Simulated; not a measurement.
Results of a calculation; reference values are marked as such.
Correlation energies from several functionals, in hartree. Species: Rn3+ [Hg] 6p3; Al2+ [Ne] 3s1; Fe3+ [Ar] 3d5. Code: a radial shooting solver on a logarithmic mesh with Libxc functionals. Model: non-relativistic Kohn-Sham, PBE, spin-polarised, spherical densities, point nucleus. Every spin shell is full or empty, so the densities are truly spherical. Functionals are evaluated on that one density, not self-consistently.

functional,Rn3+,Al2+,Fe3+
PW92,-8.8252,-0.87709,-2.0229
VWN5,-8.8611,-0.88160,-2.0332
PZ,-8.8319,-0.87394,-2.0109
Wigner,-4.4466,-0.54273,-1.1359
PBE,-5.1961,-0.39223,-1.0264
PBEsol,-5.8126,-0.46412,-1.1810
LYP,-4.5516,-0.44315,-1.0527
P86,-5.8388,-0.44106,-1.1618
PW91,-5.5779,-0.43426,-1.1228
OP (B88),-4.4639,-0.43152,-1.0195
revTPSS,-5.2326,-0.40361,-1.0471
B95,-6.4842,-0.46239,-1.2262
Tao-Mo,-5.0832,-0.35446,-0.96922

Cost: 3 timed runs behind this took 0.11 to 0.27 s of wall time each, on one thread (processor not recorded).
